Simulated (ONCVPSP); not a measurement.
## PBEsol ONCV dataset for indium (In), scalar-relativistic all-electron reference.

ONCVPSP 4.0.1 was run on this input:

```
# ATOM AND REFERENCE CONFIGURATION
# atsym  z   nc   nv     iexc    psfile
  In 49.00    9    2  -116133      upf
#
#   n    l    f
    1    0    2.00
    2    0    2.00
    2    1    6.00
    3    0    2.00
    3    1    6.00
    3    2   10.00
    4    0    2.00
    4    1    6.00
    4    2   10.00
    5    0    2.00
    5    1    0.75
#
# PSEUDOPOTENTIAL AND OPTIMIZATION
# lmax
    1
#
#   l,   rc,      ep,       ncon, nbas, qcut
    0    2.25    0.00    3    7    2.70
    1    2.80    0.00    5    9    3.20
#
# LOCAL POTENTIAL
# lloc, lpopt,  rc(5),   dvloc0
    4    5    2.05    0.00
#
# VANDERBILT-KLEINMAN-BYLANDER PROJECTORs
# l, nproj, debl
    0    3    3.00
    1    1    3.80
#
# MODEL CORE CHARGE
# icmod, fcfact, rcfact
    2    0.40    0.75
#
# LOG DERIVATIVE ANALYSIS
# epsh1, epsh2, depsh
   -2.00    5.00    0.02
#
# OUTPUT GRID
# rlmax, drl
    6.00    0.01
#
# TEST CONFIGURATIONS
# ncnf
    4
# nvcnf
#   n    l    f
    2
    5    0    2.00
    5    1    1.00
#
    2
    5    0    2.00
    5    1    0.00
#
    2
    5    0    1.00
    5    1    0.00
#
    2
    5    0    1.00
    5    1    2.00
#
```

Command:

```bash
oncvpsp.x < In.dat > In.out
```

The program printed (shortened: citation, most of the input echo, consistency checks and plot data are left out):

```
ONCVPSP  (Optimized Norm-Conservinng Vanderbilt PSeudopotential)
scalar-relativistic version 4.0.1

#   n    l    f        energy (Ha)
    1    0    2.00    -1.0194698E+03
    2    0    2.00    -1.5270607E+02
    2    1    6.00    -1.3709181E+02
    3    0    2.00    -2.9018027E+01
    3    1    6.00    -2.3905615E+01
    3    2   10.00    -1.5962995E+01
    4    0    2.00    -4.4537160E+00
    4    1    6.00    -2.9291267E+00
    4    2   10.00    -7.4514227E-01
    5    0    2.00    -3.6030922E-01
    5    1    0.75    -1.4213387E-01

Reference configufation results
  iterations    23
  all-electron total energy (Ha)   -5.87893001D+03

Begin loop to  construct optimized pseudo wave functions
and semi-local pseudopoentials for all angular momenta

   Wellstate for l =  0  n =  7
     eigenvalue =   2.6397
     asymptotic potential =   3.1397
     half-point radius =  3.6559

   Wellstate for l =  0  n =  9
     eigenvalue =   5.6397
     asymptotic potential =   6.1397
     half-point radius =  4.1487

Calculating optimized projector #   1

 for l=   0

    Fraction of norm inside rc  0.410748
    Optimizing pswf for qcut=   2.70 a_B^-1,  ecut=   3.63 Ha
    Residual kinetic energy error=  3.26D-03 Ha

    Energy error per electron        Cutoff
         Ha          eV             Ha
         0.01000     0.27211        2.69
         0.00100     0.02721        8.54
         0.00010     0.00272       27.33
         0.00001     0.00027       54.43

Calculating optimized projector #   2

 for l=   0

    Fraction of norm inside rc  0.142224
    Optimizing pswf for qcut=   2.70 a_B^-1,  ecut=   3.63 Ha
    Residual kinetic energy error=  2.17D-01 Ha

    Energy error per electron        Cutoff
         Ha          eV             Ha
         0.01000     0.27211       12.84
         0.00100     0.02721       34.74
         0.00010     0.00272       50.78
         0.00001     0.00027       94.60

Calculating optimized projector #   3

 for l=   0

    Fraction of norm inside rc  0.104921
    Optimizing pswf for qcut=   2.70 a_B^-1,  ecut=   3.63 Ha
    Residual kinetic energy error=  6.07D-01 Ha

    Energy error per electron        Cutoff
         Ha          eV             Ha
         0.01000     0.27211       15.03
         0.00100     0.02721       45.57
         0.00010     0.00272       77.00

Calculating optimized projector #   1

 for l=   1

    Fraction of norm inside rc  0.348033
    Optimizing pswf for qcut=   3.20 a_B^-1,  ecut=   5.13 Ha
    Residual kinetic energy error=  2.45D-04 Ha

    Energy error per electron        Cutoff
         Ha          eV             Ha
         0.01000     0.27211        1.02
         0.00100     0.02721        3.77
         0.00010     0.00272        8.82
         0.00001     0.00027       28.99

Construct Vanderbilt / Kleinmman-Bylander projectors

B matrix Hermiticity error, ll=   0
   1   2   -1.8831E-04
   1   3   -2.0378E-04
   2   3   -1.9264E-04

  Orthonormal projector coefficients  1.0127E+01  6.3247E+00  1.4885E+00

Model core correction analysis
  based on d2Exc/dn_idn_j

d2excae - all-electron derivatives

   -2.793126D-02   -2.352934D-02
   -2.352382D-02   -2.979809D-02

d2excps - pseudofunction derivatives with no core correction

   -4.225340D-02   -2.921267D-02
   -2.920964D-02   -3.251436D-02

rms 2nd derivative error    8.323617E-03

amplitude prefactor, scale prefactor
    8.9613    1.1966

d2excps - pseudofunction derivatives with core correction

   -2.858095D-02   -2.384625D-02
   -2.384082D-02   -3.029077D-02

rms 2nd derivative error    4.652263E-04

Pseudoatom total energy   -1.943478

Diagnostic tests using Vanderbilt-Kleinman-Bylander pseudopotentials
  1 or more projectors used as specified by nproj input data

   l    rcore       rmatch      e in        delta e   norm test  slope test

   0   2.2533065   2.3217217  -0.3603092   0.0000572   1.0000889   1.0010741
   0   2.2533065   2.3217217   2.6396908   0.0003845   1.0000805   1.0000805
   0   2.2533065   2.3217217   5.6396908   0.0007914   1.0004664   1.0004664

   1   2.8115483   2.8969130  -0.1421339  -0.0000001   1.0000005   1.0000163

 Testing for bound ghosts
   n   l    E NL Schr. Eq   E Basis Diag.   E Cutoff

   1   0       -0.360252       -0.358575     51.38

   2   1       -0.142134       -0.139003     38.08

 Testing for highly-localized positive-energy ghosts
       l    <radius>/rc     E Basis Diag.   E Cutoff

       0        0.297252        7.554681     51.38  WARNING - GHOST(+)

Test configuration 0

   n   l     f        eae           eps        diff
   1   0  2.0000-1019.46978134
   2   0  2.0000 -152.70606739
   2   1  6.0000 -137.09180851
   3   0  2.0000  -29.01802673
   3   1  6.0000  -23.90561530
   3   2 10.0000  -15.96299480
   4   0  2.0000   -4.45371597
   4   1  6.0000   -2.92912674
   4   2 10.0000   -0.74514227
   5   0  2.0000   -0.36030922   -0.36025205    5.72D-05
   5   1  0.7500   -0.14213387   -0.14213400   -1.26D-07

    Total energies and differences
      AE_ref= -5.87893001D+03  AE_tst= -5.87893001D+03  dif=  0.00D+00
      PS_ref= -1.94347807D+00  PS_tst= -1.94347807D+00  dif=  0.00D+00
      PSP excitation error=  0.00D+00

Test configuration 1

   n   l     f        eae           eps        diff
   1   0  2.0000-1019.40761913
   2   0  2.0000 -152.64411372
   2   1  6.0000 -137.02982761
   3   0  2.0000  -28.95610255
   3   1  6.0000  -23.84368892
   3   2 10.0000  -15.90107911
   4   0  2.0000   -4.39176215
   4   1  6.0000   -2.86713883
   4   2 10.0000   -0.68321115
   5   0  2.0000   -0.30339436   -0.30319586    1.98D-04
   5   1  1.0000   -0.09256510   -0.09262117   -5.61D-05

    Total energies and differences
      AE_ref= -5.87893001D+03  AE_tst= -5.87895926D+03  dif= -2.93D-02
      PS_ref= -1.94347807D+00  PS_tst= -1.97274225D+00  dif= -2.93D-02
      PSP excitation error=  1.25D-05

Test configuration 2

   n   l     f        eae           eps        diff
   1   0  2.0000-1019.68471427
   2   0  2.0000 -152.91972219
   2   1  6.0000 -137.30561248
   3   0  2.0000  -29.23151683
   3   1  6.0000  -24.11911570
   3   2 10.0000  -16.17643339
   4   0  2.0000   -4.66723114
   4   1  6.0000   -3.14276947
   4   2 10.0000   -0.95816426
   5   0  2.0000   -0.55067969   -0.55258634   -1.91D-03

    Total energies and differences
      AE_ref= -5.87893001D+03  AE_tst= -5.87876225D+03  dif=  1.68D-01
      PS_ref= -1.94347807D+00  PS_tst= -1.77546437D+00  dif=  1.68D-01
      PSP excitation error= -2.48D-04

Test configuration 3

   n   l     f        eae           eps        diff
   1   0  2.0000-1020.07826047
   2   0  2.0000 -153.30848233
   2   1  6.0000 -137.69465291
   3   0  2.0000  -29.62076291
   3   1  6.0000  -24.50835194
   3   2 10.0000  -16.56537994
   4   0  2.0000   -5.05673709
   4   1  6.0000   -3.53224570
   4   2 10.0000   -1.34262544
   5   0  1.0000   -0.87037511   -0.88383939   -1.35D-02

    Total energies and differences
      AE_ref= -5.87893001D+03  AE_tst= -5.87805377D+03  dif=  8.76D-01
      PS_ref= -1.94347807D+00  PS_tst= -1.05973226D+00  dif=  8.84D-01
      PSP excitation error= -7.50D-03

Test configuration 4

   n   l     f        eae           eps        diff
   1   0  2.0000-1019.46953386
   2   0  2.0000 -152.70450158
   2   1  6.0000 -137.09018777
   3   0  2.0000  -29.01729824
   3   1  6.0000  -23.90486141
   3   2 10.0000  -15.96210887
   4   0  2.0000   -4.45374367
   4   1  6.0000   -2.92909032
   4   2 10.0000   -0.74278522
   5   0  1.0000   -0.33986604   -0.34195134   -2.09D-03
   5   1  2.0000   -0.11892275   -0.11958210   -6.59D-04

    Total energies and differences
      AE_ref= -5.87893001D+03  AE_tst= -5.87874329D+03  dif=  1.87D-01
      PS_ref= -1.94347807D+00  PS_tst= -1.75613997D+00  dif=  1.87D-01
      PSP excitation error= -6.13D-04
```

The run took about 4.2 s on one core of a shared server CPU.
